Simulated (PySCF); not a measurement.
Job file and geometry (Å, from PBE0-D3(BJ)/def2-SVP) of an NMR shielding run on SMILES CC[CH](CC)[GeH]1[CH2]C=C[CH2]1, C9H18Ge, GIAO B97-2/pcSseg-1 NMR shielding, non-relativistic, gas phase in PySCF; density fitting, a coarse starting grid and PySCF grid level 2 are the driver's defaults:

```
$ OMP_NUM_THREADS=1 python probes_run.py task.json out

{"job": {"kind": "nmr", "xc": "B97-2", "basis": "pcSseg-1", "pop": false}, "charge": 0, "multiplicity": 1}
C     -1.385162     2.387072    -0.200632
C     -1.849560     0.969754     0.098871
C     -0.887680    -0.131315    -0.352785
C     -1.421531    -1.539588    -0.066558
C     -2.705932    -1.897734    -0.803801
Ge     0.906409     0.084586     0.445061
C      2.079600     1.428054    -0.405545
C      3.288626     0.621226    -0.788125
C      3.319684    -0.702960    -0.574112
C      2.145853    -1.403608     0.051082
H     -1.161790     2.516172    -1.272519
H     -0.472306     2.649735     0.358095
H     -2.155150     3.124912     0.070783
H     -2.831718     0.812644    -0.379793
H     -2.028731     0.863380     1.184510
H     -0.730264    -0.032672    -1.444932
H     -1.580858    -1.651104     1.021704
H     -0.648926    -2.282610    -0.329827
H     -2.578391    -1.792821    -1.893769
H     -3.000726    -2.939120    -0.602071
H     -3.549788    -1.257419    -0.505913
H      0.755405     0.328052     1.966705
H      2.335090     2.258620     0.273412
H      1.603874     1.886611    -1.289531
H      4.145892     1.123532    -1.252580
H      4.202561    -1.285951    -0.862754
H      2.434338    -1.968480     0.952660
H      1.702179    -2.138983    -0.643223
```

Question: What does the program print?

Answer: 
```
coarse grid: 98536 points
cycle   1  E = -2430.8272107615  dE =  1.100e-01  |g| = 9.037e-01  |ddm| = 4.704e+00
cycle   2  E = -2430.7767112773  dE =  5.050e-02  |g| = 9.876e-01  |ddm| = 1.291e+00
cycle   3  E = -2430.9385280256  dE = -1.618e-01  |g| = 8.824e-02  |ddm| = 8.003e-01
cycle   4  E = -2430.9400145913  dE = -1.487e-03  |g| = 2.719e-02  |ddm| = 1.117e-01
cycle   5  E = -2430.9401996049  dE = -1.850e-04  |g| = 6.462e-03  |ddm| = 3.342e-02
cycle   6  E = -2430.9402090614  dE = -9.456e-06  |g| = 1.940e-03  |ddm| = 7.452e-03
final grid: 210608 points
cycle   7  E = -2430.9401082375  dE =  6.649e-07  |g| = 2.634e-03  |ddm| = 5.860e-03
cycle   8  E = -2430.9401060537  dE =  2.184e-06  |g| = 3.900e-03  |ddm| = 6.649e-03
cycle   9  E = -2430.9401100730  dE = -4.019e-06  |g| = 3.094e-04  |ddm| = 3.903e-03
cycle  10  E = -2430.9401100971  dE = -2.409e-08  |g| = 8.401e-05  |ddm| = 3.842e-04
cycle  11  E = -2430.9401100989  dE = -1.732e-09  |g| = 8.620e-06  |ddm| = 7.830e-05
cycle  12  E = -2430.9401100989  dE = -2.274e-11  |g| = 5.119e-06  |ddm| = 1.299e-05
converged SCF energy = -2430.9401100989

GIAO shielding tensors (ppm)
atom      isotropic    diamagn.    paramagn.     s11        s22        s33       span
  0 C      165.977     248.633     -82.656    156.680    161.085    180.167     23.487
  1 C      156.750     248.351     -91.601    143.502    158.174    168.573     25.070
  2 C      148.876     254.453    -105.576    143.309    145.871    157.449     14.140
  3 C      155.666     248.712     -93.046    145.352    152.453    169.193     23.841
  4 C      168.113     244.715     -76.602    150.747    169.275    184.315     33.568
  5 Ge    1339.661    2759.305   -1419.644   1230.082   1371.874   1417.027    186.945
  6 C      163.112     254.663     -91.551    149.488    153.849    186.000     36.512
  7 C       45.940     253.965    -208.026    -60.360     62.582    135.597    195.957
  8 C       46.553     254.212    -207.658    -60.544     62.240    137.965    198.509
  9 C      166.889     254.501     -87.613    152.769    159.752    188.145     35.377
 10 H       30.606      31.563      -0.957     26.927     28.744     36.147      9.220
 11 H       30.367      32.687      -2.321     24.801     32.159     34.140      9.338
 12 H       30.127      28.183       1.944     25.050     27.212     38.119     13.069
 13 H       29.442      32.614      -3.172     22.563     30.527     35.236     12.673
 14 H       30.430      33.235      -2.805     26.738     29.066     35.488      8.750
 15 H       30.762      37.159      -6.397     28.140     30.223     33.923      5.782
 16 H       30.211      33.370      -3.159     25.262     30.765     34.605      9.343
 17 H       29.780      34.166      -4.387     21.823     32.847     34.669     12.846
 18 H       30.746      29.595       1.152     26.504     28.849     36.886     10.382
 19 H       30.235      26.902       3.333     25.424     27.344     37.936     12.513
 20 H       29.979      29.509       0.470     24.543     29.870     35.525     10.982
 21 H       27.199      32.377      -5.178     21.467     22.419     37.711     16.245
 22 H       29.644      31.369      -1.726     24.577     27.601     36.753     12.176
 23 H       29.865      33.714      -3.850     24.231     29.586     35.777     11.545
 24 H       25.337      27.543      -2.206     22.481     26.286     27.244      4.762
 25 H       25.342      27.583      -2.241     22.545     26.254     27.228      4.683
 26 H       29.782      31.459      -1.677     24.553     27.306     37.488     12.935
 27 H       29.886      33.667      -3.781     24.023     29.475     36.159     12.137
```

Question: Turn these shieldings into chemical shifts. Chemical shifts δ = σref − σ; 13C (σ = 183.69 ppm) and 1H (σ = 31.38 ppm) against TMS; 73Ge (σ = 1321.30 ppm) vs GeMe4, all at this level.

Answer: Averaging equivalent atoms: C 7/8: 137.4; C 2: 34.8; C 1/3: 27.5; C 6/9: 18.7; C 0/4: 16.6; Ge 5: -18; H 24/25: 6.04; H 21: 4.18; H 22/26: 1.66; H 13/16: 1.55; H 23/27: 1.50; H 14/17: 1.27; H 10/11/12/18/19/20: 1.03; H 15: 0.61 ppm. 

Relativistic effects, spin–orbit coupling among them, are left out; they matter for Ge and for the light atoms bonded to it.

Size and cost of the density-fitted run: 284 basis functions, 4.8 min wall time (4 min CPU) on 1 thread of an Intel Xeon, shared host; peak memory 1.5 GiB.
